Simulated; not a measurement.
Consider the formal exchange of groups at a Zn–O bond: `[NH2][Zn][OH]` + BH₃ → `[BH2][Zn][NH2]` + H₂O.

Calculated with an electronic-structure code (gas phase, PBE0-D4/def2-TZVP geometries, no zero-point term in ΔE). CCSD(T)/CBS is the MP2 limit (def2-TZVPP, def2-QZVPP) plus CCSD(T) − MP2 in def2-TZVPP, frozen cores. This one scheme is used for every species. Scalar relativity is left out up to krypton. One conformer a species, not always the lowest.

```json
{"species": "`[NH2][Zn][OH]`", "HF/CBS(def2) energy (Eh)": "-1908.99544"}
{"species": "BH₃", "HF/CBS(def2) energy (Eh)": "-26.40255"}
{"species": "`[BH2][Zn][NH2]`", "HF/CBS(def2) energy (Eh)": "-1859.30588"}
{"species": "H₂O", "HF/CBS(def2) energy (Eh)": "-76.06721"}
```

Problem. Work out ΔE.

Solution. ΔE = (-1859.30588) + (-76.06721) − (-1908.99544) − (-26.40255) = 0.02490 Eh = +65.4 kJ/mol. CCSD(T)/CBS gives +48.5 kJ/mol.

Largest T1 diagnostic among the species: 0.017.

From BLYP to BHLYP (50 % exact exchange), in def2-TZVPP and without D4, ΔE moves by +6.7 kJ/mol. Leaving LDA and LC-ωPBE aside and taking each functional with its dispersion term where it has one, the values, not all of them listed here, spread over 19.8 kJ/mol, from PBE-D4 to B2PLYP. LDA lies −5.9 kJ/mol from PBE without D4.

Wall-clock times of runs on species here (3 to 7 atoms): CCSD(T)/def2-TZVPP single point (2 runs), 0.3 to 0.85 s each on 2 threads; PBE0-D4/def2-TZVP vibrational analysis (4 runs), 0.8 to 79 s each on 2 to 4 threads. The processor was Arm Neoverse V1 (where recorded). Some hosts were shared with other jobs. The program was a development build.
